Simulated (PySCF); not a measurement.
Calculation: PBE-D3(BJ)/def2-TZVP // BP86-D3(BJ)/def2-SVP (PySCF). Gas-phase values, no solvent. One relaxed conformer stands for a flexible species; it need not be the lowest. 

Reference species: [Zr(formamidinato)(Cl)3] (neutral, multiplicity 1).

```json
{
  "charge on the central atom (Mulliken)": "1.23 e",
  "coordination_number": "6",
  "mean_distance_from_the_central_atom_to_its_bonded_neighbours": "2.370 Å",
  "HOMO": "-6.58 eV"
}
```

Changed species: [Zr(formamidinato)(Br)3] (X = Br; the reference has X = Cl).

### Question
What does the change do to the charge on the central atom (Mulliken), coordination number, mean distance from the central atom to its bonded neighbours and HOMO?

### Answer
the charge on the central atom (Mulliken) hardly moves; the coordination number stays essentially unchanged; the mean distance from the central atom to its bonded neighbours increases by 0.074 Å, to 2.444 Å; the HOMO increases by 0.02 eV, to -6.56 eV.
